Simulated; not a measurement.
Reactions of C3H8BN (`CCN1BC1`).

Computed with an electronic-structure code on PBE0-D4/def2-TZVP structures; ΔE is electronic, products minus reactants. CCSD(T)/CBS adds triple-zeta CCSD(T) − MP2 to the extrapolated MP2 energy (def2 sets, frozen cores). This one scheme is used for every species, atoms too. No spin–orbit coupling; open shells (•) take unrestricted orbitals. Spin–orbit coupling would lower the free atoms: a little for B, C. Elements past krypton have def2 core potentials. For W outer-core shells are correlated without core-valence functions, so the limit isn't a true one: a few kJ/mol of doubt a bond, and 10 to 20 or more in all where bonds break to atoms. Each species was taken in one conformer, which may not be the lowest.

(1) Order these by ΔE at CCSD(T)/CBS, lowest first. (Best estimate.)
A. `CCN1BC1` + `[OH][W]([OH])([OH])([OH])=[S]` → `C[O][W]([OH])([OH])([OH])=[S]` + `CN1BC1`
B. `CCN1BC1` → B• + 3 C• + 8 H• + N•
C. `CCN1BC1` → `NCC1BC1`
D. `CCN1BC1` → `CC1(C)BN1`
E. `CCN1BC1` → `BNC(=C)C`
F. `CCN1BC1` → `CN1CBC1`
G. `CCN1BC1` → `BN(C)C=C`
H. `CCN1BC1` + `BNC` → `BN(C)CC` + `B1CN1`

Largest T1 diagnostic: 0.022, for `[OH][W]([OH])([OH])([OH])=[S]`.

## Answers

(1) E (-121.7 kJ/mol), G (-87.1 kJ/mol), D (-22.8 kJ/mol), H (+15.2 kJ/mol), A (+42.9 kJ/mol), F (+93.2 kJ/mol), C (+103.0 kJ/mol), B (+5057.6 kJ/mol).

Wall-clock times of runs on species here: PBE0-D4/def2-TZVP vibrational analysis (8 runs), 28 s to 17 min each. They ran on 2 to 4 threads of various AMD EPYC, Arm Neoverse and Intel Xeon processors (where recorded), plus one NVIDIA H100 GPU for 2 of the runs. Some shared hosts and GPUs; development build.
